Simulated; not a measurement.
Constitutional and geometric isomers with formula C2H4S2. Isolated molecules, 0 K electronic values unless said otherwise. One relaxed conformer stands for each flexible species; it need not be the lowest. Strings in code marks are SMILES.

Quantity: electronic energy of isomers of C2H4S2 relative to `CC(=S)S` (S–C–S–H torsion 0°), in kcal/mol. The restricted reference of `S=CCS`, `CC(=S)S`, `C=C(S)S`, `CSC=S` and `S/C=C/S` is unstable towards unrestricted orbitals.

A: `C1SCS1`
B: `CSC=S` (C–S–C–S torsion 180°)
C: `S/C=C/S` (H–S–C–C torsion 180°, C–C–S–H torsion 0°)
D: `S=CCS` (S–C–C–S torsion 113°, C–C–S–H torsion 76°)
E: `C=C(S)S` (S–C–S–H torsion 0°, S–C–S–H torsion 180°)

### Question
Rank these by electronic energy of isomers of C2H4S2 relative to `CC(=S)S` (S–C–S–H torsion 0°) (lowest first), as frozen-core MP2/cc-pVTZ // PBE-D3(BJ)/def2-TZVP gives it.

### Answer
B (6.22 kcal/mol), A (10.7 kcal/mol), D (12.2 kcal/mol), E (13.1 kcal/mol), C (13.9 kcal/mol)
